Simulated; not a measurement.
The numbers below are computed, except where a source is named.
Species: Ca17+. Configuration: [He] 2s1 (the NIST ground configuration).

Level of theory: scalar-relativistic Kohn-Sham, r2SCAN, spin-polarised, spherical densities, finite nucleus; open shells are filled with parallel spins first; meta-GGA in the generalised Kohn-Sham scheme; Fermi nuclear charge, rms radius 3.4776 fm (a radial shooting solver on a logarithmic mesh with Libxc functionals).

Energy parts (hartree):
| part | energy |
|---|---|
| total | -432.25491 |
| kinetic | 436.65210 |
| electron-nucleus | -888.76693 |
| Hartree | 34.05513 |
| exchange-correlation | -14.19521 |

Orbitals (lengths in bohr, moments of r in powers of bohr; r(90%) holds 90 % of the orbital's charge):
| orbital | occ. | eigenvalue (hartree) | <r> | <r^2> | <1/r> | r(90%) |
|---|---|---|---|---|---|---|
| 1s up | 1 | -180.8118 | 0.07605 | 0.007756 | 19.88 | 0.135 |
| 1s down | 1 | -180.6416 | 0.07608 | 0.007755 | 19.87 | 0.136 |
| 2s up | 1 | -41.59593 | 0.3179 | 0.1179 | 4.687 | 0.484 |

The highest occupied level is 2s up at -1131.9 eV. The density falls to 0.001 e/bohr^3 at r = 0.88 bohr. The electron density at the nucleus is 6033 e/bohr^3 (large components only). For comparison, the ionisation energy in NIST's Atomic Spectra Database is 1157.7 eV (theoretical). In exact Kohn-Sham theory the highest level is minus the ionisation energy, but local and semilocal functionals leave it too shallow, through self-interaction and a potential that decays too fast; potentials with the right tail come closer. Spin moment in Bohr magnetons: 1. Summed over all electrons, <r^2> = 0.1334 bohr^2, which gives a Langevin (diamagnetic) susceptibility term of -0.106 x 10^-6 cm^3/mol.

Timing: the run behind this took 0.05 s on one thread (processor not recorded).
